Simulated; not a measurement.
All-electron atom: Ge in [Ar] 3d10 4s2 4p1 4f1 (not the ground configuration).

All-electron calculation, scalar-relativistic Kohn-Sham, PBE, spin-polarised, spherical densities, finite nucleus; open shells are filled with parallel spins first; Fermi nuclear charge, rms radius 4.0742 fm. Program: a radial shooting solver on a logarithmic mesh with Libxc functionals.

Energy parts (hartree):
| part | energy |
|---|---|
| total | -2098.59148 |
| kinetic | 2136.59784 |
| electron-nucleus | -5049.77905 |
| Hartree | 893.90952 |
| exchange-correlation | -79.31978 |

Orbitals (lengths in bohr, moments of r in powers of bohr; r(max) is where P^2 peaks):
| orbital | occ. | eigenvalue (hartree) | <r^4> | <r^2> | r(max) | <1/r> |
|---|---|---|---|---|---|---|
| 1s up | 1 | -403.0785 | 0.00002275 | 0.002973 | 0.03073 | 32.38 |
| 1s down | 1 | -403.0772 | 0.00002275 | 0.002973 | 0.03073 | 32.38 |
| 2s up | 1 | -50.67701 | 0.004692 | 0.05203 | 0.1760 | 7.106 |
| 2s down | 1 | -50.67668 | 0.004692 | 0.05203 | 0.1760 | 7.106 |
| 2p up | 3 | -44.31758 | 0.003442 | 0.04135 | 0.1412 | 6.967 |
| 2p down | 3 | -44.31660 | 0.003442 | 0.04136 | 0.1412 | 6.967 |
| 3s up | 1 | -6.45713 | 0.3264 | 0.4496 | 0.5424 | 2.283 |
| 3s down | 1 | -6.45562 | 0.3260 | 0.4494 | 0.5424 | 2.283 |
| 3p up | 3 | -4.51445 | 0.4235 | 0.4931 | 0.5431 | 2.129 |
| 3p down | 3 | -4.51262 | 0.4221 | 0.4926 | 0.5431 | 2.130 |
| 3d up | 5 | -1.34288 | 1.199 | 0.6959 | 0.5038 | 1.780 |
| 3d down | 5 | -1.33911 | 1.161 | 0.6883 | 0.5036 | 1.784 |
| 4s up | 1 | -0.67961 | 36.11 | 4.731 | 1.720 | 0.6425 |
| 4s down | 1 | -0.64457 | 36.05 | 4.708 | 1.703 | 0.6472 |
| 4p up | 1 | -0.36356 | 95.76 | 7.502 | 2.091 | 0.5070 |
| 4f up | 1 | -0.01760 | 120300 | 299.2 | 16.03 | 0.06560 |

The highest occupied level is 4f up at -0.479 eV. Spin moment in Bohr magnetons: 2. The density falls to 0.001 e/bohr^3 at r = 3.93 bohr. The spin density at the nucleus is -0.4934 e/bohr^3 (1s -0.0631, 2s 0.0336, 3s -0.0037, 4s -0.4602). The electron density at the nucleus is 3.21e+04 e/bohr^3 (large components only). Summed over all electrons, <r^2> = 327.3 bohr^2, which gives a Langevin (diamagnetic) susceptibility term of -259 x 10^-6 cm^3/mol.

Empty levels of this run are not shown, since the potential may be unsettled where no density lies.

Timing: the calculation behind this needed 0.47 s (wall time) on one thread (processor not recorded).
